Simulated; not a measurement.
Task: All-electron atom: Pu+ in [Rn] 5f6.25 7s0.75 (fractional occupations, a model configuration). Method: scalar-relativistic Kohn-Sham, LDA (Slater exchange, Perdew-Wang correlation), spin-unpolarised, spherical densities, finite nucleus; Fermi nuclear charge, rms radius 5.8948 fm; computed with a radial shooting solver on a logarithmic mesh with Libxc functionals. Some entries of the table are withheld. Estimate them.

orbital,occ.,eigenvalue (eV),r(max) (bohr),<r^2> (bohr^2)
1s,2,-122090.2,0.007824,0.0002467
2s,2,-23023.82,0.04676,0.003674
2p,6,-19006.19,(1),0.003318
3s,2,-5856.143,0.1325,0.02353
3p,6,-4746.164,0.1357,0.02541
3d,10,-3809.692,0.1110,0.02119
4s,2,(2),0.2946,0.1081
4p,6,-1149.848,0.3159,0.1268
4d,10,-794.5795,0.3187,0.1380
4f,14,-421.7575,(3),0.1354
5s,2,-341.7041,0.6082,(4)
5p,6,-227.9088,0.6768,0.5832
5d,10,-110.9750,0.7629,0.8092
6s,2,-54.4032,1.293,2.254
6p,6,-27.9991,1.562,3.589
7s,0.75,-8.8930,3.314,(5)
5f,6.25,-7.3412,0.9956,2.678

Result: 
(1) 2p r(max) (bohr): 0.04017
(2) 4s eigenvalue (eV): -1512.404
(3) 4f r(max) (bohr): 0.2752
(4) 5s <r^2> (bohr^2): 0.4566
(5) 7s <r^2> (bohr^2): 15.96

Cost: the run behind this took 0.17 s of wall time on one thread (processor not recorded).
